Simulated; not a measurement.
The einsteinium anion Es- inside a hard spherical wall (all orbitals vanish at R), configuration held at [Rn] 5f12 7s2 and not refilled when levels cross. Calculated with a radial shooting solver on a logarithmic mesh with Libxc functionals: scalar-relativistic Kohn-Sham, PBEsol, spin-polarised, spherical densities, finite nucleus; open shells are filled with parallel spins first (spin-orbit coupling, left out, can overturn this in heavy ions); Fermi nuclear charge, rms radius 5.85 fm (estimated from 0.836 A^(1/3) + 0.57 fm). Eigenvalues in eV for spin up, with the zero of energy where the potential of the charges vanishes at infinity; a dash marks a level that is unbound or too diffuse for the functional's potential to be trusted. A positive occupied level is held by the wall or, in an anion where self-interaction has pushed it up, behind a barrier. The pressure on the wall is -dE/dV.

R (bohr)  E (hartree)  kinetic (hartree)    e(6s)    e(6p)   e(7s)  e(7p, empty)   e(5f)  e(6d, empty)  pressure (GPa)
15        -33786.6881          41051.641  -50.970  -17.961   0.529             -   2.556             -          0.0247
7         -33786.5844          41051.961  -46.792  -13.980   3.645         7.608   6.701         7.722            3.09
6         -33786.4869          41052.305  -45.245  -12.526   5.536        10.849   8.242         9.642            9.27
3         -33782.3733          41068.684  -24.927    7.177  51.437        77.438  30.445        38.810            1750
2.5       -33776.5990          41090.677   -9.311   25.207  98.569        137.05  48.304        64.815            6980
2         -33758.8627          41153.730   27.181   71.229  214.14        274.64  86.117        128.71           36300

Run times: 6 timed runs behind this took 0.41 to 3.5 s of wall time each (median 0.48 s), on one thread (processor not recorded).
